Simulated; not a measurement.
The same atomization along the group F, Cl, Br, I.

Calculated with an electronic-structure code (gas phase, PBE0-D4/def2-TZVP geometries, no zero-point term in ΔE). CCSD(T)/CBS adds triple-zeta CCSD(T) − MP2 to the extrapolated MP2 energy (def2 sets, frozen cores). This one scheme is used for every species, atoms too. Functionals use def2-TZVPP. Open shells (•) are unrestricted, without spin–orbit coupling. Spin–orbit coupling would lower the free atoms: a little for C, Cl, F; clearly for Br; strongly for I. def2 core potentials past Kr. Bonds to Br, I are less sure, by a few kJ/mol each and by 10 to 20 or more in all where they break to atoms, as the def2 sets lack core-valence functions. Scalar relativity is left out up to krypton.

```json
{"reaction": "`CC(C)F` → 3 C• + F• + 7 H•", "MP2/CBS(def2) (kJ/mol)": "4311", "LDA (SPW92) (kJ/mol)": "4853", "CCSD/CBS(def2) (kJ/mol)": "4218"}
{"reaction": "`CC(C)Cl` → 3 C• + Cl• + 7 H•", "MP2/CBS(def2) (kJ/mol)": "4181", "LDA (SPW92) (kJ/mol)": "4691", "CCSD/CBS(def2) (kJ/mol)": "4090"}
{"reaction": "`CC(C)Br` → 3 C• + Br• + 7 H•", "MP2/CBS(def2) (kJ/mol)": "4138", "LDA (SPW92) (kJ/mol)": "4637", "CCSD/CBS(def2) (kJ/mol)": "4048"}
{"reaction": "`CC(C)I` → 3 C• + I• + 7 H•", "MP2/CBS(def2) (kJ/mol)": "4092", "LDA (SPW92) (kJ/mol)": "4579", "CCSD/CBS(def2) (kJ/mol)": "3997"}
```

(1) Give the CCSD(T)/CBS values in the same order. (Best estimate.)

Largest T1 diagnostic: 0.010, for `CC(C)F`.

Results:

(1) The calculation gave: 4266, 4140, 4098, 4050 kJ/mol.

For atomizations the MP2-based limit and the directly extrapolated one differ by several kJ/mol either way, and by 10 to 25 for some Ge, Se and Sn compounds, so smaller differences from it don't rank the levels.

Wall times of runs on species here (11 atoms): PBE0-D4/def2-TZVPP single point (4 runs), 2.2 to 4.1 s each; PBE0-D4/def2-TZVP relaxation (4 runs), 16 to 25 s each; PBE0-D4/def2-TZVP vibrational analysis (4 runs), 2 to 3.4 min each; CCSD(T)/def2-TZVPP single point (4 runs), 69 s to 6.8 min each. They ran on 2 to 4 threads of Arm Neoverse V1 or Arm Neoverse V2 (where recorded). Some hosts were shared, so the times are rough. The program was a development build.
